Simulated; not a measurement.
Trial structure: Bi(CH3)2, start shape: bent 150.

```xyz
9

Bi     0.0000     0.0000    -0.5684
C      2.1228     0.0000     0.0004
H      2.2083     0.0000     1.0871
H      2.6072    -0.8898    -0.4016
H      2.6072     0.8898    -0.4016
C     -2.1228     0.0000     0.0004
H     -2.7402     0.0000    -0.8979
H     -2.3413    -0.8898     0.5908
H     -2.3413     0.8898     0.5908
```
Charge 0, spin multiplicity 2.

**Question.** Where does a relaxation with PBE0-D3(BJ)/def2-TZVP with def2 ECPs, unrestricted take it?

**Answer.** After 11 energy evaluations the energy has fallen by 42.6 kcal/mol and the intended bonds are there, in a shape that is bent, 93°. The end point (Cs): first-order saddle, 88i cm⁻¹. The lowest imaginary mode moves mainly H4, H5, H3. The symmetry of the start probably held the run here.
Displaced along the imaginary mode, the structure relaxes by a further 0.47 kcal/mol and now the bonds are those of the previous point, in a shape that is bent, 92° (now against before: another conformation, C–Bi–C–H torsions 60/180° against 0/60/120/180°). The end point (C2v): minimum.

Final geometry:
Bonds (Å): Bi1–C2 2.257, Bi1–C6 2.257, C2–H3 1.090, C2–H4 1.090, C2–H5 1.089, C6–H7 1.089, C6–H8 1.090, C6–H9 1.090; angles (°): C2–Bi1–C6 92.1, Bi1–C2–H3 109.1, Bi1–C2–H4 109.1, Bi1–C2–H5 109.7, H3–C2–H4 109.4, H3–C2–H5 109.7, H4–C2–H5 109.7, Bi1–C6–H7 109.7, Bi1–C6–H8 109.1, Bi1–C6–H9 109.1, H7–C6–H8 109.7, H7–C6–H9 109.7, H8–C6–H9 109.4.

At the end point <S²> = 0.75. Spin–orbit coupling is left out, which matters for heavy atoms. Bonds are judged by distance (1.2 times the sum of covalent radii, 1.32 for bridging hydrogen, 1.5 where pieces are held stiffly; atoms across a flat four-ring of two O, N, S or halogen bridges, and doubly bridged s-block atoms, are not joined).
